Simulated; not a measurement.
The nobelium ion No49+, configuration [Kr] 4d10 4f7 (the NIST ground configuration).

All-electron calculation, non-relativistic Kohn-Sham, PBE, spin-polarised, spherical densities, point nucleus; open shells are filled with parallel spins first (spin-orbit coupling, left out, can overturn this in heavy ions); relativity is left out, which matters for an element this heavy. Program: a radial shooting solver on a logarithmic mesh with Libxc functionals.

Energy parts (Ry):
total: -62536.2903
kinetic: 62529.6599
electron-nucleus: -139313.0136
Hartree: 15099.0487
exchange-correlation: -851.9852

Orbitals (lengths in bohr, moments of r in powers of bohr; <r^-3> diverges for s and p1/2; r(90%) holds 90 % of the orbital's charge):
\begin{tabular}{lrrrrrr}
orbital & occ. & eigenvalue (Ry) & <r^4> & <r^2> & r(90%) & <r^-3> \\ \hline
1s down & 1 & -9308.036 & 2.161e-07 & 0.0002931 & 0.0263 & - \\
1s up & 1 & -9308.034 & 2.161e-07 & 0.0002931 & 0.0263 & - \\
2s up & 1 & -1779.221 & 0.00003320 & 0.004463 & 0.0945 & - \\
2s down & 1 & -1779.130 & 0.00003318 & 0.004462 & 0.0944 & - \\
2p up & 3 & -1732.242 & 0.00002045 & 0.003268 & 0.0837 & 38860 \\
2p down & 3 & -1732.189 & 0.00002044 & 0.003267 & 0.0837 & 38860 \\
3s up & 1 & -577.8508 & 0.001004 & 0.02614 & 0.220 & - \\
3s down & 1 & -576.5474 & 0.001001 & 0.02609 & 0.220 & - \\
3p up & 3 & -554.6942 & 0.0008591 & 0.02370 & 0.212 & 9113 \\
3p down & 3 & -553.5202 & 0.0008559 & 0.02365 & 0.212 & 9141 \\
3d up & 5 & -511.6097 & 0.0005337 & 0.01774 & 0.190 & 1674 \\
3d down & 5 & -510.7830 & 0.0005305 & 0.01768 & 0.189 & 1679 \\
4s up & 1 & -253.6072 & 0.01500 & 0.1041 & 0.430 & - \\
4s down & 1 & -252.5688 & 0.01510 & 0.1045 & 0.431 & - \\
4p up & 3 & -242.5815 & 0.01467 & 0.1021 & 0.429 & 2791 \\
4p down & 3 & -241.5195 & 0.01478 & 0.1025 & 0.429 & 2770 \\
4d up & 5 & -222.3174 & 0.01341 & 0.09567 & 0.421 & 490.1 \\
4d down & 5 & -221.1634 & 0.01355 & 0.09617 & 0.422 & 485.6 \\
4f up & 7 & -195.3665 & 0.009788 & 0.07867 & 0.393 & 139.1 \\
4f down & 0 & -193.9150 & 0.009954 & 0.07926 & 0.394 & 138.5 \\
\end{tabular}

The highest occupied level is 4f up at -2658.1 eV. The electron density at the nucleus is 7.68e+05 e/bohr^3. The spin density at the nucleus is -13.08 e/bohr^3 (1s 0.03, 2s -6.32, 3s -26.09, 4s 19.30). The density falls to 0.001 e/bohr^3 at r = 0.86 bohr. Summed over all electrons, <r^2> = 2.733 bohr^2, which gives a Langevin (diamagnetic) susceptibility term of -2.16 x 10^-6 cm^3/mol. Virial ratio -V/T = 2.00011. Spin moment in Bohr magnetons: 7. For comparison, the ionisation energy in NIST's Atomic Spectra Database is 2570 eV (theoretical). In exact Kohn-Sham theory the highest level is minus the ionisation energy, but local and semilocal functionals leave it too shallow, through self-interaction and a potential that decays too fast; potentials with the right tail come closer.

Cost: the run behind this took 0.15 s on one thread (processor not recorded).
